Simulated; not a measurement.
Reactions of `CC(C)[O][GaH][OH]`.

Computed with an electronic-structure code on PBE0-D4/def2-TZVP structures; ΔE is electronic, products minus reactants. CBS: MP2 limit from def2 TZ/QZ plus the TZ coupled-cluster correction, frozen cores. Elements past krypton have def2 core potentials. For Ga, Ge, In outer-core shells are correlated without core-valence functions, which leaves a few kJ/mol of doubt a bond. Scalar relativity is left out up to krypton. Each species was taken in one conformer, which may not be the lowest.

```
                                                                           reaction  HF/CBS(def2) (eV)  CCSD(T)/CBS(def2) (eV)
`CC(C)[O][GaH][OH]` + `O[SiH2][GeH2][F]` → `O[SiH2][GaH][OH]` + `CC(C)[O][GeH2][F]`               0.09                    0.10
    `CC(C)[O][GaH][OH]` + `[NH2][InH][OH]` → `CC(C)[O][InH][NH2]` + `[OH][GaH][OH]`              -0.03                   -0.02
    `CC(C)[O][GaH][OH]` + `[F][AlH][GeH3]` → `[OH][GaH][GeH3]` + `CC(C)[O][AlH][F]`              -1.00                   -0.92
           `CC(C)[O][GaH][OH]` + `CC(C)C(C)Cl` → `CC(C)[O][GaH][Cl]` + `CC(C)C(C)O`              -0.58                   -0.37
         `CC(C)[O][GaH][OH]` + `CN[SiH2]Cl` → `CC(C)N(C)[SiH2]Cl` + `[OH][GaH][OH]`               0.00                   -0.20
```

Largest T1 diagnostic: 0.016, for `[NH2][InH][OH]`.

Wall times of runs on species here: PBE0-D4/def2-TZVP vibrational analysis (9 runs), 31 s to 2.5 min each. They ran on 2 to 4 threads of AMD EPYC 7R13 or Arm Neoverse V1 (where recorded), plus one NVIDIA H100 GPU for 4 of the runs. Some shared hosts and GPUs; development build.
